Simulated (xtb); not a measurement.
xtb input (GFN2-xTB):

```bash
xtb mol.xyz --gfn 2 --ohess tight --chrg 0 --uhf 1
```
mol.xyz:
```
13

C     -1.91137609     0.46213986    -0.08064519
C     -0.61515450    -0.06952623    -0.62720063
C      0.48008776     0.05767332     0.44771094
C      1.91614320    -0.37055881    -0.03829817
Cl     2.51154145     0.67117081    -1.29132696
Cl    -0.85818768    -1.76745942    -1.05003498
H     -1.87455918     1.56585212     0.08442564
H     -2.69684109     0.36371701    -0.88646625
H     -2.23871733    -0.03912200     0.75875958
H      0.25313010    -0.51115890     1.36011529
H      0.51566089     1.13015591     0.78734581
H      1.95457614    -1.36433604    -0.37481236
H      2.56739320    -0.28526509     0.87179817
```

Output:

```
           -------------------------------------------------
          |                Calculation Setup                |
           -------------------------------------------------

           -------------------------------------------------
          |                 G F N 2 - x T B                 |
           -------------------------------------------------

        Reference                      10.1021/acs.jctc.8b01176
      * Hamiltonian:
        H0-scaling (s, p, d)           1.850000    2.230000    2.230000
        zeta-weighting                 0.500000
      * Dispersion:
        s8                             2.700000
        a1                             0.520000
        a2                             5.000000
        s9                             5.000000
      * Repulsion:
        kExp                           1.500000    1.000000
        rExp                           1.000000
      * Coulomb:
        alpha                          2.000000
        third order                    shell-resolved
        anisotropic                    true
        a3                             3.000000
        a5                             4.000000
        cn-shift                       1.200000
        cn-exp                         4.000000
        max-rad                        5.000000

          ...................................................
          :                      SETUP                      :
          :.................................................:
          :  # basis functions                  43          :
          :  # atomic orbitals                  41          :
          :  # shells                           21          :
          :  # electrons                        37          :
          :  max. iterations                   250          :
          :  Hamiltonian                  GFN2-xTB          :
          :  restarted?                      false          :
          :  GBSA solvation                  false          :
          :  PC potential                    false          :
          :  electronic temp.          300.0000000     K    :
          :  accuracy                    1.0000000          :
          :  -> integral cutoff          0.2500000E+02      :
          :  -> integral neglect         0.1000000E-07      :
          :  -> SCF convergence          0.1000000E-05 Eh   :
          :  -> wf. convergence          0.1000000E-03 e    :
          :  Broyden damping             0.4000000          :
          :  net charge                          0          :
          :  unpaired electrons                  1          :
          ...................................................

 iter      E             dE          RMSdq      gap      omega  full diag
   1    -21.2729754 -0.212730E+02  0.359E+00    5.14       0.0  T
   2    -21.3109203 -0.379450E-01  0.199E+00    5.67       1.0  T
   3    -21.3123756 -0.145528E-02  0.110E+00    5.43       1.0  T
   4    -21.3137912 -0.141559E-02  0.297E-01    5.58       1.0  T
   5    -21.3146293 -0.838068E-03  0.128E-01    5.52       1.0  T
   6    -21.3146659 -0.366235E-04  0.796E-02    5.54       1.0  T
[...]

 * 3 distinct bonds (by element types)

   Z      Z             #   av. dist./Å        max./Å        min./Å
   1 H    6 C           7     1.0913278     1.0968645     1.0879331
   6 C    6 C           3     1.5008707     1.5381590     1.4801058
   6 C   17 Cl          2     1.7478208     1.7804249     1.7152168

           -------------------------------------------------
          |               Frequency Printout                |
           -------------------------------------------------
 projected vibrational frequencies (cm⁻¹)
eigval :       -0.00    -0.00    -0.00     0.00     0.00     0.00
eigval :       36.01    83.07   117.14   151.59   238.24   315.01
eigval :      350.39   468.49   631.26   667.29   863.42   904.88
eigval :      976.20   994.55  1009.16  1087.46  1152.27  1189.01
eigval :     1257.27  1270.66  1305.01  1391.19  1424.72  1437.60
eigval :     1454.54  1458.35  2894.73  2938.91  2976.77  2982.88
eigval :     2993.34  3012.83  3030.59
 reduced masses (amu)
   1: 28.28   2: 13.16   3: 25.87   4: 30.82   5: 25.30   6: 22.92   7: 24.88   8: 11.92
   9:  9.34  10: 14.01  11: 17.74  12: 14.28  13: 11.29  14: 10.36  15: 17.04  16: 16.49
  17:  5.80  18:  8.04  19:  5.79  20:  9.20  21:  4.24  22:  3.92  23:  3.67  24:  5.40
  25:  3.40  26:  5.78  27:  6.64  28:  2.94  29:  1.88  30:  2.22  31:  1.73  32:  1.56
  33:  1.75  34:  1.73  35:  1.76  36:  1.67  37:  1.81  38:  1.60  39:  1.76
 IR intensities (km·mol⁻¹)
   1:  0.12   2:  0.29   3:  0.02   4:  0.25   5:  0.12   6:  0.06   7:  2.04   8:  0.41
   9:  4.09  10:  3.07  11:  3.49  12:  1.84  13:  0.45  14:  8.41  15:  1.42  16: 10.52
  17:  7.20  18:  0.15  19:  2.24  20:  2.17  21:  2.55  22: 20.32  23:  8.78  24: 46.25
  25: 14.74  26:  3.73  27:  7.68  28: 20.12  29:  6.99  30:  5.64  31:  8.30  32:  9.47
Molecule has no symmetry elements
It seems to be the C1 point group
  33:  6.91  34: 13.28  35:  9.14  36:  1.08  37: 14.66  38: 11.39  39: 19.07
 Raman intensities (Ä⁴*amu⁻¹)
   1:  0.00   2:  0.00   3:  0.00   4:  0.00   5:  0.00   6:  0.00   7:  0.00   8:  0.00
   9:  0.00  10:  0.00  11:  0.00  12:  0.00  13:  0.00  14:  0.00  15:  0.00  16:  0.00
  17:  0.00  18:  0.00  19:  0.00  20:  0.00  21:  0.00  22:  0.00  23:  0.00  24:  0.00
  25:  0.00  26:  0.00  27:  0.00  28:  0.00  29:  0.00  30:  0.00  31:  0.00  32:  0.00
  33:  0.00  34:  0.00  35:  0.00  36:  0.00  37:  0.00  38:  0.00  39:  0.00
 output can be read by thermo (or use thermo option).
 writing <g98.out> molden fake output.
 recommended (thermochemical) frequency scaling factor: 1.0
           -------------------------------------------------
          |             Thermodynamic Functions             |
           -------------------------------------------------

c1  symmetry found (for desy threshold:  0.10E+00) used in thermo

          ...................................................
          :                      SETUP                      :
          :.................................................:
          :  # frequencies                          33      :
          :  # imaginary freq.                       0      :
          :  linear?                             false      :
          :  only rotor calc.                    false      :
          :  symmetry                               c1      :
          :  rotational number                       1      :
          :  scaling factor                  1.0000000      :
          :  rotor cutoff                   50.0000000 cm⁻¹ :
          :  imag. cutoff                  -20.0000000 cm⁻¹ :
          :.................................................:

    mode    ω/cm⁻¹     T·S(HO)/kcal·mol⁻¹    T·S(FR)/kcal·mol⁻¹   T·S(vib)
   ------------------------------------------------------------------------
       1     36.01    -1.63007 ( 21.20%)    -1.15336 ( 78.80%)    -1.25443
       2     83.07    -1.13804 ( 88.40%)    -0.90598 ( 11.60%)    -1.11111
       3    117.14    -0.93830 ( 96.79%)    -0.80422 (  3.21%)    -0.93399
       4    151.59    -0.79073 ( 98.83%)    -0.72786 (  1.17%)    -0.78999
       5    238.24    -0.54144 ( 99.81%)    -0.59398 (  0.19%)    -0.54154
   ------------------------------------------------------------------------

   temp. (K)  partition function   enthalpy   heat capacity  entropy
                                   cal/mol     cal/K/mol   cal/K/mol   J/K/mol
 298.15  VIB   257.                 3213.769     18.922     20.437
         ROT  0.377E+06              888.752      2.981     28.496
         INT  0.967E+08             4102.521     21.902     48.934
         TR   0.137E+28             1481.254      4.968     40.389
         TOT                        5583.7754    26.8706    89.3224   373.7251

       T/K    H(0)-H(T)+PV         H(T)/Eh          T*S/Eh         G(T)/Eh
   ------------------------------------------------------------------------
    298.15    0.889831E-02    0.107007E+00    0.424400E-01    0.645672E-01
   ------------------------------------------------------------------------

         :::::::::::::::::::::::::::::::::::::::::::::::::::::
         ::                  THERMODYNAMIC                  ::
         :::::::::::::::::::::::::::::::::::::::::::::::::::::
         :: total free energy         -21.109770229135 Eh   ::
         ::.................................................::
         :: total energy              -21.174337445263 Eh   ::
         :: zero point energy           0.098108876412 Eh   ::
         :: G(RRHO) w/o ZPVE           -0.033541660284 Eh   ::
         :: G(RRHO) contrib.            0.064567216127 Eh   ::
         :::::::::::::::::::::::::::::::::::::::::::::::::::::

optimized geometry written to: xtbopt.xyz

           -------------------------------------------------
          | TOTAL ENERGY              -21.174337445263 Eh   |
          | TOTAL ENTHALPY            -21.067330256352 Eh   |
          | TOTAL FREE ENERGY         -21.109770229135 Eh   |
Note: The following floating-point exceptions are signalling: IEEE_UNDERFLOW_FLAG IEEE_DENORMAL
normal termination of xtb
          | GRADIENT NORM               0.000172482154 Eh/α |
          | HOMO-LUMO GAP               4.118808860241 eV   |
           -------------------------------------------------

------------------------------------------------------------------------
------------------------------------------------------------------------
 total:
 SCF:
 ANC optimizer:
 analytical hessian:
```
